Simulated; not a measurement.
Polarisabilities and homonuclear dispersion coefficients (atomic units). Code: a radial shooting solver on a logarithmic mesh with Libxc functionals. Model: scalar-relativistic Kohn-Sham, LDA (Slater exchange, Perdew-Wang correlation), spin-polarised, spherical densities, finite nucleus; open shells are filled with parallel spins first (spin-orbit coupling, left out, can overturn this in heavy ions); Fermi nuclear charge, rms radius of each element as measured or else 0.836 A^(1/3) + 0.57 fm. Response by self-consistent Sternheimer equations with the Hartree and adiabatic LDA kernel, the relativistic mass of each level held fixed and spin-orbit coupling left out. For heavy and open-shell atoms this level of theory can miss by tens of per cent. "Uncoupled" leaves out the induced potential. Quadrupole and octupole values are given only where no p, d or f shell is open.

species      configuration  alpha1 (bohr^3)  alpha1, uncoupled  alpha2 (bohr^5)  alpha3 (bohr^7)        C6        C8  recommended alpha1
Er           [Xe] 4f12 6s2            134.7              256.9                -                -      1885         -          150 +/- 10
Rb+                   [Kr]            9.461              14.84            38.43            335.1     57.59      1278                   -
Cd           [Kr] 4d10 5s2            44.67              84.80            404.7             6853     395.8     19540            46 +/- 2
No           [Rn] 5f14 7s2            101.3              175.0             1920            39820      1337    124000           110 +/- 6
Ir+      [Xe] 4f14 5d7 6s1            23.75              42.38                -                -     194.0         -                   -
B3+                   [He]          0.02092            0.02183         0.003892         0.001825  0.002835  0.002956                   -
Al+               [Ne] 3s2            23.31              40.06            125.2             1072     115.9      3795                   -
Dy           [Xe] 4f10 6s2            146.1              300.0                -                -      2125         -          163 +/- 15

Recommended values: Schwerdtfeger and Nagle, table of static dipole polarisabilities (2023 update), measured or computed.

Timing: 8 timed runs behind this needed 0.18 to 4.6 s of wall time each (median 3 s), on one thread (processor not recorded).
